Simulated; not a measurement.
A set of 12 reactions (ligand exchange), with CCSD(T)/CBS values in kJ/mol:

| reaction | ΔE |
| --- | --- |
| `C=CB(C)[SiH3]` + H₂S → `CB([SiH3])S` + `C=C` | -80.3 |
| `[SiH3][GeH2][SiH3]` + `[NH2][AlH][Cl]` → `[SiH3][NH][AlH][Cl]` + `[SiH3][GeH3]` | -27.5 |
| `CC(C)B(F)F` + CH₃OH → `COB(F)F` + `CCC` | -128.6 |
| `C[N](C)[Zn][O][SiH3]` + HCl → `[SiH3][O][Zn][Cl]` + `CNC` | -127.3 |
| `BS/C=C/BC` + `CCO` → `CBOCC` + `BSC=C` | -122.2 |
| `[CH3][Al]([SiH3])[SiH3]` + `[OH][InH][Br]` → `[SiH3][O][InH][Br]` + `[CH3][AlH][SiH3]` | -98.8 |
| `F[Si](F)(F)[AlH2]` + `NCN` → `NC[NH][AlH2]` + `F[SiH](F)F` | -111.7 |
| `C[CH2][InH][OH]` + `N[SiH3]` → `[OH][InH][NH][SiH3]` + `CC` | -60.9 |
| `N[SiH2]S[SiH2]F` + `CN[SiH2]F` → `CN([SiH2]F)[SiH2]F` + `N[SiH2]S` | 2.7 |
| `C[CH2][GaH][CH3]` + `OCF` → `[CH3][GaH][O]CF` + `CC` | -97.3 |
| `F[B](F)[AlH2]` + `C[NH][AlH2]` → `C[N]([AlH2])[AlH2]` + `FBF` | -119.9 |
| `N[Si]Cl` + NH₃ → `N[Si]N` + HCl | 46.1 |

Program: an electronic-structure code. Geometries: PBE0-D4/def2-TZVP. ΔE: electronic, gas phase. CBS: MP2 limit from def2 TZ/QZ plus the TZ coupled-cluster correction, frozen cores. Small cases extrapolate CCSD(T) itself. Functionals use def2-TZVPP. B3LYP here is the variant with VWN-RPA as its local correlation; programs differ in this. Elements past krypton have def2 core potentials. For Br, Ga, Ge, In outer-core shells are correlated without core-valence functions, which leaves a few kJ/mol of doubt a bond. Scalar relativity is left out up to krypton. One conformer a species, not always the lowest.

Problem. Give the mean, mean absolute and largest difference (level minus CCSD(T)/CBS, kJ/mol) for: PBE-D4, r2SCAN-D4, B3LYP-D4, ωB97X-V, B2PLYP, PBE, B3LYP, HF/def2-TZVPP, MP2/def2-TZVPP, SCS-MP2/def2-TZVPP, MP2/def2-QZVPP, SCS-MP2/def2-QZVPP, HF/CBS(def2), CCSD/CBS(def2). (An estimate is asked.)

Solution. The calculation gave: 
| level | mean | mean absolute | largest |
| --- | --- | --- | --- |
| PBE-D4 | 10.4 | 10.9 | 30.0 |
| r2SCAN-D4 | 1.4 | 3.8 | 8.1 |
| B3LYP-D4 | 0.7 | 3.1 | -7.7 |
| ωB97X-V | 0.8 | 2.7 | 7.6 |
| B2PLYP | -1.9 | 2.9 | -9.5 |
| PBE | 10.4 | 11.0 | 31.0 |
| B3LYP | 0.6 | 4.4 | 10.6 |
| HF/def2-TZVPP | -10.8 | 12.4 | -35.5 |
| MP2/def2-TZVPP | -3.0 | 5.4 | -13.4 |
| SCS-MP2/def2-TZVPP | -4.6 | 6.1 | -13.1 |
| MP2/def2-QZVPP | -2.8 | 4.5 | -12.2 |
| SCS-MP2/def2-QZVPP | -4.4 | 4.9 | -13.8 |
| HF/CBS(def2) | -11.9 | 13.5 | -38.1 |
| CCSD/CBS(def2) | -1.1 | 1.8 | -5.6 |

The largest T1 diagnostic in the set is 0.015, for `[OH][InH][NH][SiH3]` (customary mark 0.02).

CCSD(T)/CBS is a level of theory with its own doubt, and the functionals carry their triple-zeta basis error, so these figures describe this set and don't rank the functionals.

Wall times of runs on species here (2 to 15 atoms): PBE-D4/def2-TZVPP single point (46 runs), 0.2 to 13 s each on 2 to 4 threads, plus one NVIDIA H100 GPU for 3 of the runs; r2SCAN-D4/def2-TZVPP single point (46 runs), 0.45 to 14 s each on 2 to 4 threads, plus one NVIDIA H100 GPU for 3 of the runs; PBE0-D4/def2-TZVP relaxation (46 runs), 0.6 s to 2.1 min each on 2 to 4 threads, plus one NVIDIA H100 GPU for 3 of the runs; PBE0-D4/def2-TZVP vibrational analysis (41 runs), 1.5 s to 5 min each on 2 to 4 threads, plus one NVIDIA H100 GPU for 2 of the runs. They ran on various AMD EPYC, Arm Neoverse and Intel Xeon processors (where recorded). Some hosts and some GPUs were shared, and the program was a development build.
